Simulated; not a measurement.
The numbers below are computed, except where a source is named.
Bk, 97 electrons, occupied as [Rn] 5f7.5 6d1.5 7s2 (fractional occupations, a model configuration).

Code: a radial shooting solver on a logarithmic mesh with Libxc functionals. Model: scalar-relativistic Kohn-Sham, PBE, spin-polarised, spherical densities, finite nucleus; open shells are filled with parallel spins first (spin-orbit coupling, left out, can overturn this in heavy ions); Fermi nuclear charge, rms radius 5.82 fm (estimated from 0.836 A^(1/3) + 0.57 fm).

Energy parts (hartree):
| part | energy |
|---|---|
| total | -32048.1069 |
| kinetic | 38541.2262 |
| electron-nucleus | -81888.1857 |
| Hartree | 11818.5290 |
| exchange-correlation | -519.6765 |

Orbitals (lengths in bohr, moments of r in powers of bohr; <r^-3> diverges for s and p1/2):
orbital  occ.  eigenvalue (hartree)  <r^-3>
1s up       1             -4853.298       -
1s down     1             -4853.298       -
2s up       1             -926.6004       -
2s down     1             -926.5988       -
2p up       3             -755.1124   59690
2p down     3             -755.1109   59690
3s up       1             -238.1117       -
3s down     1             -238.0807       -
3p up       3             -191.0824   14780
3p down     3             -191.0496   14790
3d up       5             -153.4585    1561
3d down     5             -153.4325    1561
4s up       1             -62.69902       -
4s down     1             -62.67894       -
4p up       3             -47.36164    3999
4p down     3             -47.34505    3998
4d up       5             -33.04579   389.1
4d down     5             -33.02717   388.9
4f up       7             -18.30072   88.90
4f down     7             -18.27088   88.89
5s up       1             -14.45605       -
5s down     1             -14.35857       -
5p up       3              -9.60101    1001
5p down     3              -9.47554    1011
5d up       5              -4.78648   81.32
5d down     5              -4.63786   82.23
5f up       7              -0.40334   9.670
5f down   0.5              -0.25310   9.453
6s up       1              -2.23844       -
6s down     1              -2.09652       -
6p up       3              -1.06016   163.7
6p down     3              -0.94906   155.4
6d up     1.5              -0.10524   5.037
6d down     0              -0.05324   3.769
7s up       1              -0.18938       -
7s down     1              -0.15431       -

The highest occupied level is 6d up at -2.864 eV. Spin moment in Bohr magnetons: 8.

The run behind this needed 0.34 s of wall time on one thread (processor not recorded).
